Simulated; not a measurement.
The numbers below are computed, except where a source is named.
Exchange energies: the exact (Fock) value of the Kohn-Sham orbitals and density-functional approximations, as 100 (|E| - |E exact|)/|E exact|, negative where the magnitude is too small. Species: Li [He] 2s1; Mt4+ [Rn] 5f14 6d5; Co4+ [Ar] 3d5. Level of theory: non-relativistic Kohn-Sham, PBE, spin-polarised, spherical densities, point nucleus (a radial shooting solver on a logarithmic mesh with Libxc functionals). Every spin shell is full or empty, so the densities are truly spherical. Functionals are evaluated on that one density, not self-consistently.

| functional | Li | Mt4+ | Co4+ |
|---|---|---|---|
| exact (hartree) | -1.77080 | -568.731 | -56.6147 |
| LDA | -13.51 | -3.33 | -6.50 |
| PBE | -1.10 | -0.36 | -0.50 |
| PW86 | +0.69 | -0.51 | +0.18 |
| WC | -3.19 | -0.57 | -1.23 |
| AM05 | -10.45 | -3.18 | -5.82 |
| SOGGA | -5.70 | -1.62 | -2.95 |
| EV93 | +4.90 | -0.60 | +0.42 |
| APBE | +0.50 | +0.15 | +0.45 |
| r2SCAN | +0.14 | -0.27 | -0.01 |

Timing: 3 timed runs behind this needed 0.09 to 0.3 s of wall time each, on one thread (processor not recorded).
